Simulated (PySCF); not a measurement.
Highest harmonic wavenumber (cm⁻¹) of eight halogen compounds: PBE-D3(BJ) beside PBE0-D3(BJ), computed with PySCF for isolated molecules in the bases named; differences from unrounded values. The eight are the first of their class met in an unordered collection, after screening for sound electronic states; none was chosen by its value. Each level has its own optimised geometry.

```csv
molecule,basis,PBE0-D3(BJ),PBE-D3(BJ),difference
"4,4-difluoro-1,3-dioxolane (C3H4F2O2), SMILES FC1(F)COCO1",def2-SVP,3182,…,…
"(Z)-2-chloro-3-fluorobut-2-ene (C4H6ClF), SMILES C/C(=C(\C)Cl)F",def2-SVP,3207,3109,-98
"C4H4ClF, SMILES C=C(/C=C\F)Cl",def2-SVP,3300,3208,-92
"C₄H₂BrF, SMILES F/C=C(\C#C)Br",def2-SVP,3488,3406,-82
"C₄H₅F, SMILES C#C[C@H](C)F",def2-SVP,3488,…,…
"C5H7F, SMILES CC1CCC=1F",def2-SVP,3163,…,…
"1-bromo-1,1-difluoroethane (C2H3BrF2), SMILES CC(F)(F)Br",def2-SVP,3217,3126,-91
"CBrCl₃, SMILES ClC(Cl)(Cl)Br",def2-SVP,794,730,-64
```

Q: Fill in the missing entries. (Estimate from the structure and the level; the computed values follow.)

A: 
- 4,4-difluoro-1,3-dioxolane (C3H4F2O2), SMILES FC1(F)COCO1, PBE-D3(BJ): 3084
- 4,4-difluoro-1,3-dioxolane (C3H4F2O2), SMILES FC1(F)COCO1, difference: -97
- C₄H₅F, SMILES C#C[C@H](C)F, PBE-D3(BJ): 3406
- C₄H₅F, SMILES C#C[C@H](C)F, difference: -82
- C5H7F, SMILES CC1CCC=1F, PBE-D3(BJ): 3070
- C5H7F, SMILES CC1CCC=1F, difference: -93

PBE-D3(BJ) lies below PBE0-D3(BJ) in 8 and above it in 0 of the eight; the mean signed difference is -87 and the largest -98 cm⁻¹.
